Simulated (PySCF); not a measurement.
**Finite-field polarisability of Fe⁺ (iron, charge +1)**

[Ar] 3d6 4s1, high-spin 6D determinant. Computed with PySCF 2.14 in dyall-av2z, with no relativity, point nucleus. Frozen: [Ar]. Energy changes in a uniform field (μhartree):

| axis | F (au) | HF | MP2 | CCSD | CCSD(T) |
| --- | --- | --- | --- | --- | --- |
| x | 0.0024 | -99.931 | -88.154 | -90.147 | -89.811 |
| x | 0.0048 | -399.660 | -352.635 | -360.573 | -359.233 |
| z | 0.0023 | -102.750 | -89.463 | -90.931 | -90.423 |
| z | 0.0046 | -410.791 | -357.790 | -363.625 | -361.598 |

By symmetry the remaining axis equals x.

Q: Derive α along x at CCSD(T) from the two fields.

A: With ΔE = −αF²/2 − γF⁴/24, α = −(16 ΔE(F) − ΔE(2F))/(6F²) = 31.18 bohr³.

Q: And the mean polarisability at each level?

A: The components xx, yy, zz at CCSD(T) are 31.18, 31.18, 34.19, the third axis being equal by symmetry to one of the two computed. Means: HF 36.08, MP2 31.68, CCSD 32.33, CCSD(T) 32.19 bohr³.

A double-zeta set is small for polarisabilities.
